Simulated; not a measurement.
`[SiH3]C1B[SiH2]1` + `N[CH2][GeH3]` → `[SiH3]N[CH2][GeH3]` + `B1C[SiH2]1` at 400 K and 1 bar (ligand exchange at the Si–C bond).

Calculated with an electronic-structure code (gas phase, PBE0-D4/def2-TZVP geometries, no zero-point term in ΔE). CBS: MP2 limit from def2 TZ/QZ plus the TZ coupled-cluster correction, frozen cores. For Ge outer-core shells are correlated without core-valence functions, which leaves a few kJ/mol of doubt a bond. Scalar relativity is left out up to krypton. Each species was taken in one conformer, which may not be the lowest.

| species | CCSD(T)/CBS energy (Eh) | H − E (kJ/mol) | S (J/(mol·K)) |
| --- | --- | --- | --- |
| `[SiH3]C1B[SiH2]1` | -645.14605 | 215.2 | 365.1 |
| `N[CH2][GeH3]` | -2173.05667 | 230.8 | 336.6 |
| `[SiH3]N[CH2][GeH3]` | -2463.35379 | 279.1 | 408.7 |
| `B1C[SiH2]1` | -354.85519 | 164.0 | 300.5 |

H − E and S are ideal-gas, rigid-rotor, harmonic terms from PBE0-D4/def2-TZVP, for one conformer and one mirror image of each species. 1 Eh = 2625.50 kJ/mol, R = 8.31446 J/(mol·K).

Problem. By hand: ΔE, ΔH, ΔS and ΔG.

Solution. ΔE = (-2463.35379) + (-354.85519) − (-645.14605) − (-2173.05667) = -0.00626 Eh = -16.4 kJ/mol. Δ(H − E) = 279.1 + 164.0 − 215.2 − 230.8 = -2.9, so ΔH = -19.3 kJ/mol. ΔS = 408.7 + 300.5 − 365.1 − 336.6 = 7.5 J/(mol·K). ΔG = -19.3 − 400 × (7.5)/1000 = -22.3 kJ/mol.

Problem. By hand: the equilibrium constant, and the temperature at which ΔG would vanish if ΔH and ΔS stayed fixed.

Solution. log₁₀ K = −ΔG/(RT ln 10) = 2.9. ΔH and −TΔS have one sign here, so there is no such temperature.

The number of gas molecules stays the same, so ΔS is small and ΔH decides. A doubt of 5 kJ/mol in ΔE shifts log₁₀ K by 0.7 here. Other conformers and mirror images would add mixing entropy, several J/(mol·K) or more a flexible species. Modes under 60 cm⁻¹, often nearly free rotors, make the harmonic entropy too high. These are equilibria of isolated gas molecules and say nothing of rates. Largest T1 diagnostic: 0.014 (customary marks: 0.02 for closed shells, 0.045 for open ones).

ΔS is within the doubt of such terms, so its sign, and with it that verdict, could turn.

Wall-clock times of runs on species here (8 to 13 atoms): PBE0-D4/def2-TZVP relaxation (4 runs), 17 to 72 s each; PBE0-D4/def2-TZVP vibrational analysis (4 runs), 48 s to 4 min each. They ran on 2 to 4 threads of various Arm Neoverse and Intel Xeon processors (where recorded). Some hosts were shared with other jobs. The program was a development build.
